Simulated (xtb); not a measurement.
xtb input:

```bash
xtb mol.xyz --gfn 2 --sp --chrg 0 --uhf 0
```
mol.xyz:
```
1

Zn     0.00000000     0.00000000     0.00000000
```

Question: Predict the final energy.

Answer: -0.52752 Eh (GFN2-xTB).
